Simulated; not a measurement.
Reactions of `C[O][Al]([SH])[Br]`.

Isolated molecules relaxed with PBE0-D4/def2-TZVP; ΔE leaves out vibrations. CCSD(T)/CBS adds triple-zeta CCSD(T) − MP2 to the extrapolated MP2 energy (def2 sets, frozen cores). This one scheme is used for every species. Functionals use def2-TZVPP. Elements past krypton have def2 core potentials. For Br, Ga, Sn outer-core shells are correlated without core-valence functions, which leaves a few kJ/mol of doubt a bond. Scalar relativity is left out up to krypton. One conformer a species, not always the lowest.

| reaction | CCSD(T)/CBS(def2) (kcal/mol) |
| --- | --- |
| `C[O][Al]([SH])[Br]` + H₂O → `C[O][Al]([OH])[SH]` + HBr | ? |
| `C[O][Al]([SH])[Br]` + `C=C[SiH](F)F` → `[F][Al]([SH])[Br]` + `C=C[SiH](F)OC` | -1.2 |
| `C[O][Al]([SH])[Br]` + H₂S → `C[O][Al]([SH])[SH]` + HBr | 12.7 |
| `C[O][Al]([SH])[Br]` + HCl → `[SH][Al]([Cl])[Br]` + CH₃OH | -5.9 |
| `C[O][Al]([SH])[Br]` + ethane → `C[CH2][Al]([SH])[O]C` + HBr | 41.7 |
| `C[O][Al]([SH])[Br]` + `FC(Cl)(Br)Br` → `C[O][Al]([F])[SH]` + `ClC(Br)(Br)Br` | -4.3 |
| `C[O][Al]([SH])[Br]` + `C[O][SnH]([OH])[Cl]` → `C[O][Al]([OH])[Br]` + `C[O][SnH]([SH])[Cl]` | ? |
| `C[O][Al]([SH])[Br]` + `C[N](C)[Ga]([Cl])[Cl]` → `C[N](C)[Al]([SH])[Br]` + `C[O][Ga]([Cl])[Cl]` | 9.9 |
| `C[O][Al]([SH])[Br]` + `[CH3][SnH]([F])[SH]` → `C[O][Al]([SH])[SH]` + `[CH3][SnH]([F])[Br]` | 1.9 |
| `C[O][Al]([SH])[Br]` + `CBN` → `[SH][AlH][Br]` + `COB(C)N` | ? |

(1) Fill in the missing values. (Best estimate.)

Largest T1 diagnostic: 0.013, for `C[O][SnH]([OH])[Cl]`.

Answers

(1) The program gave: `C[O][Al]([SH])[Br]` + H₂O → `C[O][Al]([OH])[SH]` + HBr: +9.1 kcal/mol; `C[O][Al]([SH])[Br]` + `C[O][SnH]([OH])[Cl]` → `C[O][Al]([OH])[Br]` + `C[O][SnH]([SH])[Cl]`: -14.3 kcal/mol; `C[O][Al]([SH])[Br]` + `CBN` → `[SH][AlH][Br]` + `COB(C)N`: +4.7 kcal/mol.

Wall-clock times of runs on species here (2 to 15 atoms): PBE0-D4/def2-TZVPP single point (28 runs), 0.2 to 30 s each on 2 to 4 threads, plus one NVIDIA H100 GPU for 3 of the runs; PBE0-D4/def2-TZVP vibrational analysis (20 runs), 0.8 s to 3.5 min each on 2 to 4 threads, plus one NVIDIA H100 GPU for one of the runs. They ran on various AMD EPYC, Arm Neoverse and Intel Xeon processors (where recorded). Some hosts and some GPUs were shared, so the times are rough. The program was a development build.
